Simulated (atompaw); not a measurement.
Building the PAW (atompaw) potential for curium (Cm) (LDA (PW92), scalar-relativistic).

curium, PAW, made with atompaw 4.2.0.5 (LDA (PW92), scalar-relativistic). Core [Xe] 4f14, reference 5d10 5f7 6s2 6p6 6d1 7s1.5 7p0 (charge +0.5). Waves: 6s (bound): rc 2.20 bohr; 7s (bound): rc 2.80 bohr; 6p (bound): rc 2.80 bohr; 7p (bound, empty): rc 2.80 bohr; 5d (bound): rc 1.10 bohr; 6d (bound): rc 2.80 bohr; 5f (bound): rc 2.80 bohr; 5f channel at -0.1 Ry: rc 2.80 bohr. Local part: troulliermartins scheme with l = 4 at 0 Ry, radius 2.15 bohr. Core correction: smooth core density matched at 2.20 bohr. Augmentation charge: besselshape compensation charge, radius 2.50 bohr; PAW radius 2.80 bohr; waves and projectors: custom polynom vanderbiltortho.

All-electron outer shells of the reference configuration (LDA (PW92), scalar-relativistic, ld1.x):

```
shell  level (eV)  outermost node (bohr)  outermost maximum (bohr)
   5s     -377.56                   0.35                      0.58
   5p     -250.52                   0.38                      0.65
   5d     -124.13                   0.40                      0.73
   6s      -59.39                   0.71                      1.23
   6p      -29.21                   0.82                      1.49
   5f      -10.02                   0.40                      0.91
   7s       -7.35                   1.60                      3.15
   6d       -5.01                   0.98                      2.22
   7p       -3.30                   2.04                      4.42
```

(1) Estimate the cutoffs (Ry, on a coarse ladder) from which the occupation-weighted sum of valence levels, in a spherical-Bessel basis at the reference potential, stays within 10 and 1 mRy of its value at 400 Ry.

(2) Does the potential have ghost states?

(3) Is the overlap operator S = 1 + Σ q|β⟩⟨β| positive definite (Bessel basis up to 400 Ry)?

(4) Which valence shell sets the plane-wave cutoff?

## Answers

(1) 140 Ry and 230 Ry.

(2) No extra level below or beside the all-electron valence levels (s, p, d, f tested). The logarithmic derivative shows an extra or strongly shifted pseudo pole above the reference energy (s near 0.73 Ry).

(3) Yes: its lowest eigenvalue is 0.50 (s channel).

(4) 5d: its level needs 140 Ry to come within 1 mRy, against 21 Ry for 5f.

The atompaw run behind this took 19 s of wall time on one thread (processor not recorded).
